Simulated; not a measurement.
Results of a calculation; reference values are marked as such.
All-electron atom: Fl I in [Rn] 5f14 6d10 7s2 7p2 (a chosen configuration; the ground configuration is not known). Code: a radial shooting solver on a logarithmic mesh with Libxc functionals. Model: Dirac Kohn-Sham, BLYP, spin-unpolarised, spherical densities, point nucleus; open shells are shared between the two j in proportion to 2j + 1.

Normalised radial functions P(r) = r R(r) (large component), r in bohr:

r	5f7/2	6d5/2
0.001635	0.0000	0.0001
0.002269	0.0000	0.0002
0.00315	0.0000	0.0004
0.004409	0.0000	0.0011
0.00612	0.0001	0.0026
0.008496	0.0003	0.0061
0.01179	0.0010	0.0138
0.01637	0.0033	0.0300
0.02273	0.0100	0.0609
0.03155	0.0287	0.1123
0.0438	0.0762	0.1799
0.0608	0.1815	0.2311
0.0844	0.3733	0.1946
0.1172	0.6276	0.0088
0.1626	0.7853	-0.2445
0.2276	0.5539	-0.2798
0.3159	-0.1787	0.0762
0.4386	-1.0296	0.4434
0.6088	-1.3575	0.2493
0.8452	-1.0272	-0.4043
1.173	-0.4933	-0.8679
1.629	-0.1491	-0.8279
2.261	-0.0266	-0.5084
3.139	-0.0024	-0.2157
4.357	-0.0001	-0.0614
6.048	0.0000	-0.0105
8.396	0.0000	-0.0009
11.66	0.0000	0.0000

5f7/2: eigenvalue -92.958 eV, 1 radial node at r = 0.296 bohr, <r> = 0.683 bohr, 90 % of the charge inside 1.02 bohr. 6d5/2: eigenvalue -14.884 eV, 3 radial nodes at r = 0.119, 0.299, 0.697 bohr, <r> = 1.61 bohr, 90 % of the charge inside 2.41 bohr.

Run time: the run behind this took 0.33 s (wall time) on one thread (processor not recorded).
